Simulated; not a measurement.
Results of a calculation; reference values are marked as such.
All-electron atom: Pa71+ in [Ne] 3s1 3p6 3d2 4p1 (not the ground configuration). Level of theory: scalar-relativistic Kohn-Sham, AM05, spin-polarised, spherical densities, finite nucleus; open shells are filled with parallel spins first (spin-orbit coupling, left out, can overturn this in heavy ions); Fermi nuclear charge, rms radius 5.6995 fm (a radial shooting solver on a logarithmic mesh with Libxc functionals).

Normalised radial functions P(r) = r R(r), r in bohr:

r          2p up  3s down    3p up
0.001247  0.0543   0.6649   0.0309
0.001585  0.0798   0.7655   0.0454
0.001999  0.1154   0.8675   0.0656
0.002521  0.1667   0.9692   0.0947
0.003179  0.2401   1.0626   0.1362
0.004042  0.3484   1.1378   0.1974
0.005097  0.4961   1.1724   0.2804
0.006428  0.6999   1.1474   0.3942
0.008106  0.9752   1.0361   0.5464
0.01022   1.3364   0.8113   0.7429
0.013     1.8093   0.4370   0.9932
0.01639   2.3554  -0.0631   1.2681
0.02067   2.9557  -0.6619   1.5417
0.02607   3.5392  -1.2644   1.7494
0.03314   4.0051  -1.7179   1.7886
0.04179   4.1804  -1.7755   1.5313
0.0527    3.9674  -1.2732   0.8828
0.06646   3.3411  -0.1817  -0.1553
0.08449   2.3881   1.3007  -1.4397
0.1066    1.4243   2.5375  -2.4907
0.1344    0.6696   3.0267  -2.9237
0.1695    0.2334   2.5905  -2.5629
0.2154    0.0528   1.5696  -1.6388
0.2717    0.0077   0.6691  -0.7555
0.3426    0.0006   0.1854  -0.2323
0.4321    0.0000   0.0303  -0.0434
0.5493    0.0000   0.0023  -0.0040
0.6927    0.0000   0.0001  -0.0002
0.8736    0.0000   0.0000  0.0000

2p up: eigenvalue -23307 eV, 0 radial nodes, <r> = 0.0537 bohr, 90 % of the charge inside 0.0876 bohr. 3s down (empty): eigenvalue -10344.7 eV, 2 radial nodes at r = 0.0160, 0.0686 bohr, <r> = 0.143 bohr, 90 % of the charge inside 0.208 bohr. 3p up: eigenvalue -9386.1 eV, 1 radial node at r = 0.0645 bohr, <r> = 0.144 bohr, 90 % of the charge inside 0.214 bohr.

Run time: the calculation behind this took 0.14 s of wall time on one thread (processor not recorded).
